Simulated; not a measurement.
Results of a calculation; reference values are marked as such.
Correlation energies from several functionals, in hartree. Species: Po4+ [Hg]; Mo [Kr] 4d5 5s1. Level of theory: non-relativistic Kohn-Sham, LDA (Slater exchange, Perdew-Wang correlation), spin-polarised, spherical densities, point nucleus (a radial shooting solver on a logarithmic mesh with Libxc functionals). Every spin shell is full or empty, so the densities are truly spherical. Functionals are evaluated on that one density, not self-consistently.

functional,Po4+,Mo
PW92,-8.5824,-3.8147
PZ,-8.5909,-3.8074
Chachiyo,-8.4928,-3.7587
PBE,-5.0410,-2.0798
P86,-5.6624,-2.3611
PW91,-5.4126,-2.2538
AM05,-8.0973,-3.5420
OP (B88),-4.3596,-1.9302
TPSS,-5.0394,-2.0763
SCAN,-5.0671,-2.0871
r2SCAN,-5.0830,-2.1045
B95,-6.3017,-2.5035
Tao-Mo,-4.9334,-1.9967

Of two timed runs behind this, the shorter took 0.29 s of wall time and the longer 0.4 s, on one thread (processor not recorded).
